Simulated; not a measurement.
Values are calculated unless marked as measured or tabulated.
Species: Br+. Configuration: [Ar] 3d10 4s2 4p3.5 4d0.5 (fractional occupations, a model configuration).

Code: a radial shooting solver on a logarithmic mesh with Libxc functionals. Model: Dirac Kohn-Sham, PBE, spin-unpolarised, spherical densities, finite nucleus; open shells are shared between the two j in proportion to 2j + 1; Fermi nuclear charge, rms radius 4.1629 fm.

Energy parts (eV):
| part | energy |
|---|---|
| total | -70908.740 |
| kinetic | 72711.663 |
| electron-nucleus | -170823.254 |
| Hartree | 29699.997 |
| exchange-correlation | -2497.147 |

Orbitals (lengths in bohr, moments of r in powers of bohr):
orbital     occ.  eigenvalue (eV)   <1/r>
1s1/2          2        -13327.23   35.66
2s1/2          2        -1746.014   7.956
2p1/2          2        -1573.686   7.923
2p3/2          4        -1526.180   7.663
3s1/2          2        -251.6451   2.606
3p1/2          2        -191.7187   2.488
3p3/2          4        -184.8816   2.426
3d3/2          4         -80.9755   2.164
3d5/2          6         -79.8886   2.148
4s1/2          2         -32.2415  0.8216
4p1/2    1.16667         -19.4945  0.6913
4p3/2    2.33333         -18.8993  0.6770
4d3/2        0.2          -4.5263  0.3389
4d5/2        0.3          -4.5032  0.3369

The highest occupied level is 4d5/2 at -4.503 eV. The electron density at the nucleus is 4.438e+04 e/bohr^3.

Timing: the calculation behind this took 0.16 s on one thread of Intel Xeon Platinum 8259CL. The host was shared with other jobs.
